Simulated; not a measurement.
MoO2(CH2SiH3)2 (C₂H₁₀MoO₂Si₂). The state is a triplet with charge 0. Geometry PBE-D4/def2-SVP, that of the neutral singlet; atoms count from 1.

```xyz
17

Mo   -0.078    0.447    0.194
O    -1.633    0.906    0.698
O     1.027    1.709    0.459
C    -0.137    0.030   -1.860
Si   -0.602    1.452   -3.031
H     0.881   -0.338   -2.126
H    -0.870   -0.800   -1.988
H    -1.967    1.973   -2.683
H     0.408    2.557   -2.911
H    -0.618    0.963   -4.457
C     0.523   -1.218    1.320
Si    0.426   -1.072    3.211
H    -0.134   -2.057    0.991
H     1.573   -1.440    1.020
H     1.222    0.115    3.677
H    -1.008   -0.915    3.629
H     0.988   -2.313    3.856
```

In the def2 sets Mo takes a core potential; there is no spin–orbit coupling. At PBE0-D4/def2-TZVP a singlet of charge 0 lies 3.58 eV below the triplet at the same geometry.

Question: Estimate the Mulliken populations from the PBE0/def2-TZVP orbitals of the program.

Answer: 
```tsv
atom	charge (e)	spin (α − β)	d electrons
Mo1	1.18	0.73	4.00
O2	-0.54	0.31	–
O3	-0.55	0.31	–
C4	-0.52	0.26	–
Si5	0.13	0.02	–
H6	0.17	0.00	–
H7	0.17	0.00	–
H8	0.00	0.00	–
H9	0.00	0.00	–
H10	0.00	0.04	–
C11	-0.52	0.26	–
Si12	0.13	0.02	–
H13	0.17	0.00	–
H14	0.17	0.00	–
H15	0.00	0.00	–
H16	0.00	0.00	–
H17	0.00	0.05	–
```
Mulliken values depend strongly on the basis.

Question: Where does the spin sit?

Answer: Summed by element: Mo 0.73, O 0.62, C 0.52, Si 0.04, H 0.09, of 2 unpaired in all. Largest on single atoms: Mo1 0.73, O3 0.31, O2 0.31.

Question: And the Mayer bond orders between heavy atoms (over 0.3)?

Answer: Mo1–O2 1.83 (1.70 Å); Mo1–O3 1.82 (1.70 Å); Mo1–C4 0.77 (2.10 Å); Mo1–C11 0.77 (2.10 Å); C4–Si5 0.98 (1.90 Å); C11–Si12 0.98 (1.90 Å).
